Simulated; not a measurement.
Reactions of `[GaH2][O][GeH3]`.

Gas-phase electronic energies from the program, PBE0-D4/def2-TZVP geometries. CBS: MP2 limit from def2 TZ/QZ plus the TZ coupled-cluster correction, frozen cores. This one scheme is used for every species. Functionals use def2-TZVPP. No spin–orbit coupling; open shells (•) take unrestricted orbitals. For Ga, Ge outer-core shells are correlated without core-valence functions, which leaves a few kJ/mol of doubt a bond. Scalar relativity is left out up to krypton. One conformer a species, not always the lowest.

| reaction | r2SCAN-D4 (eV) | CCSD(T)/CBS(def2) (eV) |
| --- | --- | --- |
| `[GaH2][O][GeH3]` + ethanol → `CC[O][GeH3]` + `[OH][GaH2]` | 0.04 | 0.05 |
| `[GaH2][O][GeH3]` + `[CH3][AlH][SiH2]C` → `C[SiH2][AlH][GaH2]` + `C[O][GeH3]` | 1.54 | 1.56 |
| `[GaH2][O][GeH3]` → `[OH][GaH2]` + `[GeH2]` | 2.18 | 2.05 |
| `[GaH2][O][GeH3]` + ethanol → `CC[O][GaH2]` + `[OH][GeH3]` | 0.15 | 0.17 |
| `[GaH2][O][GeH3]` → `[GaH2]`• + `[O][GeH3]`• | 4.69 | 5.13 |
| `[GaH2][O][GeH3]` + `[OH][GeH3]` → `[GeH3][O][GeH3]` + `[OH][GaH2]` | -0.02 | -0.03 |
| `[GaH2][O][GeH3]` → `[GeH3]`• + `[O][GaH2]`• | 4.25 | 4.66 |
| `[GaH2][O][GeH3]` + `CBN[SiH2]C` → `CB[NH][GaH2]` + `C[SiH2][O][GeH3]` | -0.25 | -0.30 |
| `[GaH2][O][GeH3]` + H₂S → `[SH][GaH2]` + `[OH][GeH3]` | -0.29 | -0.25 |
| `[GaH2][O][GeH3]` + `BOC` → `BO[CH2][GeH3]` + `[OH][GaH2]` | 0.57 | 0.56 |

Largest T1 diagnostic: 0.019, for `[O][GaH2]`•.

Wall-clock times of runs on species here (3 to 15 atoms): PBE0-D4/def2-TZVPP single point (22 runs), 0.25 to 6 s each; PBE0-D4/def2-TZVP vibrational analysis (20 runs), 2.9 s to 3.6 min each. They ran on 2 to 4 threads of various AMD EPYC, Arm Neoverse and Intel Xeon processors (where recorded). Some hosts were shared, so the times are rough. The program was a development build.
